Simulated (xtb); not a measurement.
C3H7O, doublet, geometry from GFN2-xTB, atoms displaced at random by about 0.02 Å a coordinate. Base run: GFN1-xTB (xtb).

xtb was given this input:
```
$ xtb mol.xyz --gfn 1 --uhf 1 --opt --json

# file mol.xyz
11

C      1.31417407    -0.64841756     0.06721271
C     -0.00626793    -0.01208649    -0.14850960
C     -1.29550735    -0.59761731     0.30498322
O      0.06126343     1.33068581    -0.30429277
H      1.50840244    -0.78955653     1.11497712
H      1.26998136    -1.66125560    -0.37829697
H      2.13089150    -0.07733076    -0.41332376
H     -2.12497178    -0.20436478    -0.21458326
H     -1.43895722    -0.46001545     1.38837783
H     -1.22880752    -1.71251090     0.10642952
H     -0.84728045     1.71003533    -0.29928596
```

The base run was repeated with changes; each row names its change, and settings that it needs were set with it.

```tsv
change	ΔE vs base (mEh)	optimiser steps
base	0.000	10
opt level = vtight	-0.010	22
opt level = sloppy	0.039	5
opt level = lax	0.023	6
engine = lbfgs	0.007	-
opt level = tight	-0.009	15
alpb = thf	-10.920	12
opt level = crude	0.095	4
alpb = acetone	-11.499	10
opt level = loose	0.023	6
```
